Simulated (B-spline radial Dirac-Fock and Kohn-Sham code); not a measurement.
**Relativistic shifts of the levels of Bk³⁸⁺**

System: the Bk³⁸⁺ ion, configuration 1s2 2s2 2p6 3s2 3p6 3d10 4s2 4p6 4d10 4f13.

Both columns are ΔSCF binding energies of the configuration average from a radial atomic solver: non-relativistic Hartree-Fock with a point nucleus, and Dirac-Fock with a finite nucleus and the Coulomb interaction alone, averaged over the two j levels with weights 2j+1.

```csv
shell,Hartree-Fock (eV),Dirac-Fock (eV),shift (eV),shift (%)
1s,114089.3,133808.1,+19718.75,+17.28
2s,21215.6,26738.8,+5523.22,+26.03
2p,20580.6,22516.0,+1935.38,+9.40
3s,6429.2,7889.1,+1459.90,+22.71
3p,6117.0,6697.2,+580.13,+9.48
3d,5542.1,5539.0,-3.06,-0.06
4s,2567.3,3003.8,+436.51,+17.00
4p,2418.7,2597.2,+178.52,+7.38
4d,2144.2,2156.5,+12.28,+0.57
4f,1768.2,1742.3,-25.88,-1.46
```

Relativity binds 1s, 2s, 2p, 3s, 3p, 4s, 4p, 4d more strongly, among those listed most of all 2s in relative terms, and 3d, 4f more weakly, because the contracted s and p shells screen the nucleus better.

Values without a named source are computed, but for edge energies of neutral atoms, which are taken from tables.
